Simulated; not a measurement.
Q: Charge is removed step by step from the 2p down level of Zr, starting from [He] 2s2 2p(up 3, down 3) 3s2 3p6 3d10 4s2 4p6 4d2 5s2. All-electron calculation, scalar-relativistic Kohn-Sham, r2SCAN, spin-polarised, spherical densities, finite nucleus; open shells are filled with parallel spins first (spin-orbit coupling, left out, can overturn this in heavy ions); meta-GGA in the generalised Kohn-Sham scheme; Fermi nuclear charge, rms radius 4.2694 fm. Program: a radial shooting solver on a logarithmic mesh with Libxc functionals. At the starting occupation the eigenvalue is -2215.3 eV. Estimate the energy to remove one whole electron from this level, the eigenvalue at the end, and how far E(n) bends from a straight line.

A: Delta-SCF 2260.3 eV; final eigenvalue -2308.7 eV; the deviation from the straight line is -11.687 eV at 0.5 electron removed, the largest on the grid computed. Slater's transition state (half an electron removed) gives 2261.7 eV. Integrating minus the eigenvalue over the occupation (Janak's theorem) gives 2261.8 eV. In this scalar-relativistic scheme the density is built from large components alone, so the theorem holds only approximately. The mean slope of the eigenvalue, de/dn, is 93.5 eV per electron.

Time and hardware: 5 timed runs behind this took 0.2 to 0.22 s of wall time each (median 0.21 s), on one thread (processor not recorded).
